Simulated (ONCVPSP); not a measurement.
What one change does to a pseudopotential (plutonium (Pu), ONCV)

* Element: Pu
* Generator: ONCVPSP 4.0.1
* Type: optimised norm-conserving Vanderbilt (ONCV)
* Functional: PBE
* Relativity: scalar-relativistic
* Frozen core: [Xe] 4f14 5d10
* Valence charge: 16
* Reference configuration: 5f6 6s2 6p6 7s2
* Partial waves: 6s+7s: rc 1.95 bohr, ncon 3, nbas 8, qcut 5.2 1/bohr, 2 projectors; 6p: rc 2.35 bohr, ncon 4, nbas 7, qcut 5.2 1/bohr, 1 projector; d scattering state at 0.15 Ha: rc 2.55 bohr, ncon 4, nbas 8, qcut 3.5 1/bohr, 2 projectors, debl 0.5 Ha; 5f: rc 1.65 bohr, ncon 4, nbas 9, qcut 10.6 1/bohr, 1 projector
* Local potential: polynomial inside 1.15 bohr (lpopt 5, dvloc0 1 Ha)
* Core correction: polynomial model core, fcfact 0.2

In the d channel the program set the typed energies aside and used 0.050, 0.550 Ha.

Change: reference 5f6 6s2 6p6 7s1.5 7p0.5; wave 6p: rc 2.35 bohr, ncon 4, nbas 7, qcut 5.2 1/bohr, 1 projector becomes 6p+7p: rc 2.35 bohr, ncon 4, nbas 7, qcut 5.2 1/bohr, 2 projectors.

Cutoffs: the cutoffs (Ha) at which the residual kinetic energy of the hardest occupied pseudo-wave falls to 1 and 0.1 mHa per electron; they do not see the model core or the augmentation charge, which bear on the density cutoff. Errors are all-electron minus pseudo energies relative to the spin-unpolarised reference configuration.

Task: What does the change do?

Result: The potential gets neither clearly harder nor softer (43 Ha and 48 Ha → 43 Ha and 48 Ha); both files keep a bound ghost (p, s); the number of tests with a reliable result goes from 3 to 4; the range in which the p phases agree widens (upper end 1.0 → at the end of the scan).

```csv
quantity,base,changed
"cutoff, loose",43 Ha,43 Ha
"cutoff, tight",48 Ha,48 Ha
loose cutoff by channel,"s 11 Ha, p 9.5 Ha, f 43 Ha","s 11 Ha, p 9.5 Ha, f 43 Ha"
bound ghosts,"s, p","s, p"
GHOST(+) flags under 300 eV,d at 60.8 eV,d at 60.7 eV
tests with a reliable result,3 of 4,4 of 4
s: phases at 1.98 bohr within 0.05 rad from the reference energy up to (Ha; the scan ends near 5),to the end of the scan,to the end of the scan
p: phases at 2.38 bohr within 0.05 rad from the reference energy up to (Ha; the scan ends near 5),1.0,to the end of the scan
d: phases at 2.59 bohr within 0.05 rad from the reference energy up to (Ha; the scan ends near 5),2.0,1.9
f: phases at 1.67 bohr within 0.05 rad from the reference energy up to (Ha; the scan ends near 5),2.4,2.4
"rms error of d²Exc/dni dnj with the model core, mHa",1.19,0.95
```

 A true bound ghost makes a file unfit for plane-wave use even where its test errors are small: the radial tests pick states by their node count and pass the ghost by.

The phases are scanned on a grid, which can step over a narrow ghost, so a range of agreement may be shorter than given.

Time and hardware: of two timed runs behind this, the shorter needed 4.9 s of wall time and the longer 5.7 s, on one thread (processor not recorded).
